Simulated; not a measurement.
Cm, configuration [Rn] 5f7 6d1 7s2 (the NIST ground configuration).

Calculated with a radial shooting solver on a logarithmic mesh with Libxc functionals: scalar-relativistic Kohn-Sham, PBE, spin-polarised, spherical densities, finite nucleus; open shells are filled with parallel spins first (spin-orbit coupling, left out, can overturn this in heavy ions); Fermi nuclear charge, rms radius 5.8153 fm.

Energy parts (hartree):
| part | energy |
|---|---|
| total | -31199.5153 |
| kinetic | 37333.0103 |
| electron-nucleus | -79555.5634 |
| Hartree | 11533.0175 |
| exchange-correlation | -509.9797 |

Orbitals (lengths in bohr, moments of r in powers of bohr):
orbital  occ.  eigenvalue (hartree)      <r>      <r^2>
1s down     1             -4729.700  0.01280  0.0002317
1s up       1             -4729.700  0.01280  0.0002317
2s up       1             -899.2201  0.05371   0.003441
2s down     1             -899.2189  0.05371   0.003441
2p up       3             -735.9138  0.05065   0.003149
2p down     3             -735.9126  0.05065   0.003149
3s up       1             -230.2637   0.1387    0.02205
3s down     1             -230.2334   0.1387    0.02205
3p up       3             -185.3702   0.1439    0.02404
3p down     3             -185.3382   0.1439    0.02404
3d up       5             -148.8294   0.1312    0.02010
3d down     5             -148.8042   0.1312    0.02009
4s up       1             -60.21465   0.2989     0.1008
4s down     1             -60.19503   0.2989     0.1008
4p up       3             -45.56631   0.3237     0.1189
4p down     3             -45.55011   0.3237     0.1189
4d up       5             -31.67081   0.3351     0.1291
4d down     5             -31.65275   0.3351     0.1290
4f up       7             -17.27233   0.3275     0.1250
4f down     7             -17.24323   0.3274     0.1249
5s up       1             -13.74327   0.6142     0.4215
5s down     1             -13.64667   0.6126     0.4193
5p up       3              -9.12996   0.6934     0.5394
5p down     3              -9.00417   0.6911     0.5358
5d up       5              -4.49517   0.8058     0.7367
5d down     5              -4.34351   0.8029     0.7322
6s up       1              -2.10314    1.341      2.009
6s down     1              -1.95473    1.354      2.050
6p up       3              -0.99229    1.671      3.146
6p down     3              -0.87843    1.706      3.288
5f up       7              -0.30125    1.216      1.817
7s up       1              -0.17610    3.763      16.05
5f down     0              -0.14856    1.272      2.053
7s down     1              -0.14646    3.981      18.03
6d up       1              -0.09032    3.059      11.37
6d down     0              -0.04461    3.610      16.41

The highest occupied level is 6d up at -2.458 eV. The configuration is held as typed, so some empty levels lie below it. Summed over all electrons, <r^2> = 97.31 bohr^2, which gives a Langevin (diamagnetic) susceptibility term of -77.1 x 10^-6 cm^3/mol. Spin moment in Bohr magnetons: 8. For comparison, the ionisation energy in NIST's Atomic Spectra Database is 5.992 eV (measured). In exact Kohn-Sham theory the highest level is minus the ionisation energy, but local and semilocal functionals leave it too shallow, through self-interaction and a potential that decays too fast; potentials with the right tail come closer. The spin density at the nucleus is 3.21 e/bohr^3 (1s 0.12, 2s -3.40, 3s -23.69, 4s 23.10, 5s -90.44, 6s 65.16, 7s 32.37). The electron density at the nucleus is 9.651e+06 e/bohr^3 (large components only).

The run behind this took 0.37 s (wall time) on one thread (processor not recorded).
